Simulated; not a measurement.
Values are calculated unless marked as measured or tabulated.
Xe, configuration [Xe].

Code: a radial shooting solver on a logarithmic mesh with Libxc functionals. Model: scalar-relativistic Kohn-Sham, PBEsol, spin-polarised, spherical densities, finite nucleus; Fermi nuclear charge, rms radius 4.7859 fm.

Energy parts (eV):
| part | energy |
|---|---|
| total | -202561.335 |
| kinetic | 212983.295 |
| electron-nucleus | -490349.851 |
| Hartree | 79798.763 |
| exchange-correlation | -4993.541 |

Orbitals (lengths in bohr, moments of r in powers of bohr):
orbital  occ.  eigenvalue (eV)   <1/r>      <r^2>
1s          2        -34353.63   58.08  0.0009644
2s          2        -5346.850   13.33    0.01550
2p          6        -4798.694   12.72    0.01229
3s          2        -1093.409   4.789     0.1074
3p          6        -916.3570   4.551     0.1075
3d         10        -653.5420   4.310    0.09334
4s          2        -197.1584   1.952     0.5804
4p          6        -141.0671   1.791     0.6667
4d         10         -59.3146   1.512     0.8992
5s          2         -19.7782  0.7043      3.919
5p          6          -8.2431  0.5624      6.155

The highest occupied level is 5p at -8.243 eV. The electron density at the nucleus is 2.802e+05 e/bohr^3 (large components only). For comparison, the ionisation energy in NIST's Atomic Spectra Database is 12.130 eV (measured). In exact Kohn-Sham theory the highest level is minus the ionisation energy, but local and semilocal functionals leave it too shallow, through self-interaction and a potential that decays too fast; potentials with the right tail come closer. The density falls to 0.001 e/bohr^3 at r = 4.40 bohr.

Run time: the calculation behind this needed 0.21 s of wall time on one thread (processor not recorded).
